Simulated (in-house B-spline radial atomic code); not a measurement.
Ionisation energies with and without relativity, with size and susceptibility from the Dirac run. Dirac energy differences include first-order Breit, QED and recoil terms. NIST's values go from ground level to ground level; the uncertainty of those that are theory runs from under 0.1 % in few-electron ions to several per cent in heavy many-electron ones. Computed with a B-spline radial code for spherical atoms: non-relativistic Hartree-Fock and Dirac-Hartree-Fock, averages of the configuration (point nuclei without relativity, finite nuclei with it).

For ions that NIST doesn't list, the configuration is carried over from the isoelectronic series.

```csv
ion,configuration,configuration after,ionisation non-relativistic (eV),ionisation Dirac Breit and QED (eV),tabulated value (eV),radius at density 0.001 (bohr),diamagnetic susceptibility (10⁻⁶ cm³/mol)
Cl3+,[Ne] 3s2 3p2,[Ne] 3s2 3p1,51.45,51.44,53.24,3.059,-9.1835
Gd3+,[Xe] 4f7,[Xe] 4f6,?,?,?,?,?
Dy3+,[Xe] 4f9,[Xe] 4f8,45.76,40.59,41.23,3.177,-26.947
Ho3+,[Xe] 4f10,[Xe] 4f9,?,?,?,?,?
Rn3+,[Xe] 4f14 5d10 6s2 6p3,[Xe] 4f14 5d10 6s2 6p2,38.03,39.04,36.9,3.802,-38.722
Pu3+,[Rn] 5f5,[Rn] 5f4,40.07,32.50,35,3.52,-40.538
Es3+,[Rn] 5f10,[Rn] 5f9,48.06,38.55,38.8,3.332,-38.337
Rg3+,[Rn] 5f14 6d6 7s2,[Rn] 5f14 6d5 7s2,-,45.80,-,3.735,-45.698
```

**Question.** Fill in the row of Gd3+.

**Answer.** ionisation non-relativistic (eV): 44.45; ionisation Dirac Breit and QED (eV): 39.68; tabulated value (eV): 44.44; radius at density 0.001 (bohr): 3.241; diamagnetic susceptibility (10⁻⁶ cm³/mol): -27.799.

**Question.** Fill in the row of Ho3+.

**Answer.** ionisation non-relativistic (eV): 46.33; ionisation Dirac Breit and QED (eV): 40.96; tabulated value (eV): 42.52; radius at density 0.001 (bohr): 3.147; diamagnetic susceptibility (10⁻⁶ cm³/mol): -26.537.

Time and hardware: 31 timed runs behind this took 0.03 to 2.2 s of wall time each (median 0.74 s), on one thread (processor not recorded).
